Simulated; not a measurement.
Reactions of CH6OSeSi (`C[Se][SiH2]O`).

Isolated molecules relaxed with PBE0-D4/def2-TZVP; ΔE leaves out vibrations. CCSD(T)/CBS adds triple-zeta CCSD(T) − MP2 to the extrapolated MP2 energy (def2 sets, frozen cores). This one scheme is used for every species. For Se outer-core shells are correlated without core-valence functions, which leaves a few kJ/mol of doubt a bond. Scalar relativity is left out up to krypton. Each species was taken in one conformer, which may not be the lowest.

```tsv
reaction	MP2/CBS(def2) (kJ/mol)	CCSD(T)/CBS(def2) (kJ/mol)
`C[Se][SiH2]O` + `O[SiH](O)S` → `O[SiH2]S[SiH](O)O` + `C[SeH]`	-17	-17
`C[Se][SiH2]O` + `[SiH3][SeH]` → `C[Se][Se][SiH3]` + `O[SiH3]`	48	48
`C[Se][SiH2]O` + `CO[SiH2]SC` → `CO[SiH2][Se]C` + `CS[SiH2]O`	-4	-4
`C[Se][SiH2]O` + `SS` → `O[SiH2]SS` + `C[SeH]`	-4	-4
`C[Se][SiH2]O` + `F[SiH2]Cl` → `C[Se][SiH](F)Cl` + `O[SiH3]`	1	2
```

Largest T1 diagnostic: 0.012, for `O[SiH2]S[SiH](O)O`.

Wall times of runs on species here: PBE0-D4/def2-TZVP vibrational analysis (11 runs), 11 s to 5.1 min each. They ran on 2 to 4 threads of various AMD EPYC and Arm Neoverse processors (where recorded), plus one NVIDIA H100 GPU for one of the runs. Some shared hosts and GPUs; development build.
